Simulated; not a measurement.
`Sc1ccc(C#Cc2ccc(C#Cc3ccccc3)cc2)cc1` was relaxed with r2SCAN-D4 (def2-SVP) in these states: charge +1 doublet, neutral singlet. The geometries follow in no particular order.

A:

Cartesian coordinates in Å:
```
S 8.9467 -1.3456 -3.5126
C 7.3691 -1.0429 -2.8462
C 7.1177 -0.0522 -1.8664
C 5.8380 0.1334 -1.3801
C 4.7585 -0.6648 -1.8536
C 3.4631 -0.4778 -1.3589
C 2.3193 -0.3168 -0.9223
C 1.0240 -0.1393 -0.4269
C -0.0484 -0.9500 -0.9022
C -1.3247 -0.7784 -0.4110
C -1.5918 0.2120 0.5792
C -2.8874 0.3835 1.0797
C -4.0294 0.5316 1.5221
C -5.3307 0.6986 2.0269
C -6.3903 -0.1241 1.5587
C -7.6727 0.0463 2.0636
C -7.9221 1.0287 3.0342
C -6.8834 1.8471 3.5038
C -5.5951 1.6900 3.0097
C -0.5198 1.0244 1.0521
C 0.7569 0.8529 0.5618
C 5.0224 -1.6579 -2.8394
C 6.3012 -1.8428 -3.3252
H 9.6114 -0.4050 -2.8029
H 7.9352 0.5693 -1.4909
H 5.6446 0.8981 -0.6241
H 0.1559 -1.7095 -1.6602
H -2.1464 -1.3997 -0.7742
H -6.1814 -0.8852 0.8030
H -8.4881 -0.5869 1.7043
H -8.9342 1.1576 3.4278
H -7.0876 2.6100 4.2596
H -4.7766 2.3200 3.3663
H -0.7249 1.7839 1.8099
H 1.5781 1.4745 0.9256
H 4.1999 -2.2747 -3.2092
H 6.4930 -2.6086 -4.0820
```

B:

```xyz
37

S    -1.3396    7.9462   -5.5504
C    -1.0502    6.4919   -4.5917
C     0.0913    5.6856   -4.7407
C     0.2607    4.5517   -3.9520
C    -0.7033    4.1850   -2.9884
C    -0.5259    3.0281   -2.1787
C    -0.3679    2.0394   -1.4732
C    -0.1836    0.8922   -0.6513
C    -0.6933   -0.3674   -1.0386
C    -0.5121   -1.4855   -0.2342
C     0.1859   -1.3892    0.9905
C     0.3718   -2.5339    1.8155
C     0.5329   -3.5182    2.5257
C     0.7202   -4.6633    3.3536
C     1.8603   -5.4822    3.1997
C     2.0389   -6.6004    4.0129
C     1.0909   -6.9234    4.9896
C    -0.0421   -6.1185    5.1500
C    -0.2308   -4.9979    4.3424
C     0.6958   -0.1297    1.3782
C     0.5148    0.9880    0.5735
C    -1.8475    5.0015   -2.8487
C    -2.0182    6.1350   -3.6353
H    -0.2034    7.8818   -6.2777
H     0.8556    5.9452   -5.4791
H     1.1526    3.9324   -4.0763
H    -1.2347   -0.4533   -1.9841
H    -0.9106   -2.4551   -0.5433
H     2.5986   -5.2262    2.4356
H     2.9268   -7.2260    3.8830
H     1.2349   -7.8014    5.6255
H    -0.7865   -6.3661    5.9123
H    -1.1144   -4.3664    4.4645
H     1.2370   -0.0440    2.3238
H     0.9129    1.9577    0.8827
H    -2.6056    4.7341   -2.1083
H    -2.9121    6.7527   -3.5071
```

Question: Judge from the bond lengths which geometry belongs to which state (an estimate).

Answer: A is the charge +1 doublet (S1–C2 1.739 Å, C7–C8 1.398 Å, C5–C6 1.399 Å); B is the neutral singlet (S1–C2 1.766 Å, C7–C8 1.423 Å, C5–C6 1.423 Å).

Run times: of two timed runs behind this (r2SCAN-D4/def2-SVP relaxation; inputs of 37 atoms), the shorter took 39 s of wall time and the longer 3.3 min, on one NVIDIA H100 GPU, with 2 threads of AMD EPYC 7R13. Launch command: `dft run in.yaml --threads 2 --pin off --events-out ev --progress --plain --max-ram 32768MiB --backend cuda --devices 0, --max-vram 18GiB`. The hosts and some GPUs were shared with other jobs. The program was a development build.
